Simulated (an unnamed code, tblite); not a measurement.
Series CuX(PH3): vertical IE (eV) at several levels, gas phase, relaxed structures; the unnamed code, xTB through tblite. Raw xTB energies of ions are shifted by several eV. Names give formal oxidation states. The structures are stationary points that may keep the symmetry of their start. Remarks come from the PBE and PBE0 runs and from stability tests at other levels; not every state was tested. HOMO above LUMO (over both spins in singlets and doublets, within one spin in higher multiplets; at PBE or PBE0), or a gap under 0.15 eV within one spin, warns that the state may not be the lowest or that an electron is smeared out.

```
                 species               state             geometry  GFN1-xTB  PBE-D4/def2-TZVP  PBE0-D4/def2-TZVP                                                    remarks
       Cu(PH3)F (CuPH3F)  singlet to doublet  r2SCAN-D4/def2-TZVP     13.73              9.74               9.54                                                          –
     Cu(PH3)Cl (CuPH3Cl)  singlet to doublet     PBE-D4/def2-TZVP     14.03              9.23               9.34  gap within one spin near zero at PBE or PBE0 (+1 doublet)
     Cu(PH3)Br (CuPH3Br)  singlet to doublet    PBE0-D4/def2-TZVP     13.68              8.86               8.98  gap within one spin near zero at PBE or PBE0 (+1 doublet)
        Cu(PH3)H (CuPH4)  singlet to doublet    PBE0-D4/def2-TZVP     13.68              8.57               8.37                                                          –
    Cu(PH3)(OH) (CuPOH4)  singlet to doublet   B3LYP-D4/def2-TZVP     13.30              8.44               8.37                                                          –
    Cu(PH3)(SH) (CuPH4S)  singlet to doublet     PBE-D4/def2-TZVP     13.23              7.93               7.92                                                          –
   Cu(PH3)(CN) (CH3CuNP)  singlet to doublet      PBE-D4/def2-SVP     13.83              9.62               9.80                                                          –
 Cu(PH3)(NCS) (CH3CuNPS)  singlet to doublet      PBE-D4/def2-SVP     13.05              7.89               7.94                                                          –
   Cu(PH3)(NH2) (CuPNH5)  singlet to doublet     PBE-D4/def2-TZVP     12.56              7.49               7.33                                                          –
 Cu(PH3)(SiH3) (CuSiPH6)  singlet to doublet    B3LYP-D4/def2-SVP     13.07              8.15               8.06                                                          –
      Cu(PH3)Me (CH6CuP)  singlet to doublet  r2SCAN-D4/def2-TZVP     12.98              8.05               7.88                                                          –
Cu(PH3)(vinyl) (C2H6CuP)  singlet to doublet   r2SCAN-D4/def2-SVP     12.91              7.98               7.94                                                          –
  Cu(PH3)(OMe) (CH6CuOP)  singlet to doublet     PBE0-D4/def2-SVP     12.95              7.69               7.69                                                          –
  Cu(PH3)(SMe) (CH6CuPS)  singlet to doublet     PBE0-D4/def2-SVP     12.92              7.29               7.27                                                          –
```

**Question.** Estimate the column for r2SCAN-D4/def2-TZVP.

**Answer.** Cu(PH3)F (CuPH3F) 9.61; Cu(PH3)Cl (CuPH3Cl) 9.27; Cu(PH3)Br (CuPH3Br) 8.93; Cu(PH3)H (CuPH4) 8.45; Cu(PH3)(OH) (CuPOH4) 8.34; Cu(PH3)(SH) (CuPH4S) 7.91; Cu(PH3)(CN) (CH3CuNP) 9.62; Cu(PH3)(NCS) (CH3CuNPS) 7.90; Cu(PH3)(NH2) (CuPNH5) 7.34; Cu(PH3)(SiH3) (CuSiPH6) 8.08; Cu(PH3)Me (CH6CuP) 7.90; Cu(PH3)(vinyl) (C2H6CuP) 7.89; Cu(PH3)(OMe) (CH6CuOP) 7.64; Cu(PH3)(SMe) (CH6CuPS) 7.25.

Over the 14 species that have every level, the mean is 13.28 at GFN1-xTB, 8.35 at PBE-D4/def2-TZVP, 8.30 at r2SCAN-D4/def2-TZVP, 8.32 at PBE0-D4/def2-TZVP.

Run times on various AMD EPYC, Arm Neoverse and Intel Xeon processors, for example: PBE-D4/def2-TZVP relaxation in the unnamed code (3 runs, 6 to 8 atoms), 2.9 to 12 s each on 4 threads; PBE0-D4/def2-TZVP single point in the unnamed code (41 runs, 6 to 10 atoms), 0.7 to 38 s each on 2 to 4 threads; B3LYP-D4/def2-TZVP relaxation in the unnamed code (7 atoms), 9 s on 4 threads; r2SCAN-D4/def2-TZVP relaxation in the unnamed code (2 runs, 6 to 9 atoms), 6.5 to 13 s each on 2 to 4 threads; r2SCAN-D4/def2-SVP relaxation in the unnamed code (10 atoms), 20 s on 4 threads. Each time covers all that its run computed. The hosts were shared with other jobs. The unnamed code was a development build.
